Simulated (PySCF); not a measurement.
# How the electrostatic solvation energy scales with the dielectric constant

System: H₃AlF₂Si (SMILES [F][Al]([F])[SiH3]), singlet, geometry from GFN2-xTB (such geometries of metal compounds can be far from the true shape). Level: PBE0/6-31G (PySCF). Sums are taken with unrounded values, so a last digit can differ.

IEF-PCM at a fixed geometry gives E(solvent) - E(gas) = -10.46 kcal/mol in water (ε = 78.3553). Other solvents: methanol (ε = 32.613), dichloromethane (ε = 8.93), toluene (ε = 2.3741).

**Question.** Estimate the other solvents by scaling with f(ε) = (ε - 1)/(2ε + 1) (Onsager, for a dipole).

**Answer.** f = 0.4905 for water; each estimate is -10.46 × f(ε)/0.4905.
| solvent | f(ε) | estimate (kcal/mol) | IEF-PCM run (kcal/mol) |
|---|---|---|---|
| methanol | 0.4774 | -10.18 | -10.16 |
| dichloromethane | 0.4205 | -8.97 | -8.87 |
| toluene | 0.2390 | -5.10 | -4.92 |
The scaling leaves out higher multipoles, the cavity's shape and the solute's polarisation. Cavity and dispersion terms are in neither column.
